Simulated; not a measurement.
A geometry optimisation was started from the structure below. C2H8Ge2 (intended: SMILES [GeH3]/[CH]=[CH]/[GeH3]), force-field geometry of the drawing.

```xyz
12

Ge     2.3167     0.2849    -0.0593
C      0.4395     0.1947    -0.4661
C     -0.4369    -0.1929     0.4613
Ge    -2.3154    -0.2846     0.0586
H      2.8196    -1.1198     0.3604
H      3.0935     0.7620    -1.3128
H      2.5429     1.2842     1.1038
H      0.1061     0.4646    -1.4630
H     -0.1018    -0.4625     1.4579
H     -3.0900     0.6656     1.0069
H     -2.8134    -1.7379     0.2637
H     -2.5609     0.1417    -1.4115
```
Charge 0, spin multiplicity 1.

Q: Does this structure survive relaxation with PBE0/def2-TZVP, restricted, and what comes out?

A: After 7 energy evaluations the energy has fallen by 3.91 kJ/mol and the intended bonds are there. The end point (Cs): first-order saddle, 115i cm⁻¹. The lowest imaginary mode moves mainly H6, H7, H5, H9, H8. The symmetry of the start probably held the run here.
Displaced along the imaginary mode, the structure relaxes by a further 4.53 kJ/mol and now the bonds are those of the previous point (now against before: another conformation, C–C–Ge–H torsions 0/120° against 0/60/120/180°). The end point (C2h): minimum.

Final geometry:
```xyz
12

Ge     2.3629     0.2527    -0.0676
C      0.4733     0.0262    -0.4675
C     -0.4734    -0.0261     0.4675
Ge    -2.3629    -0.2526     0.0677
H      3.1731    -0.9442    -0.5974
H      2.9060     1.5286    -0.7360
H      2.5300     0.3566     1.4574
H      0.1918    -0.0611    -1.5167
H     -0.1917     0.0611     1.5167
H     -3.1736     0.9425     0.6007
H     -2.9053    -1.5305     0.7330
H     -2.5304    -0.3526    -1.4575
```

Bonds are judged by distance (1.2 times the sum of covalent radii, 1.32 for bridging hydrogen, 1.5 where pieces are held stiffly; atoms across a flat four-ring of two O, N, S or halogen bridges, and doubly bridged s-block atoms, are not joined).
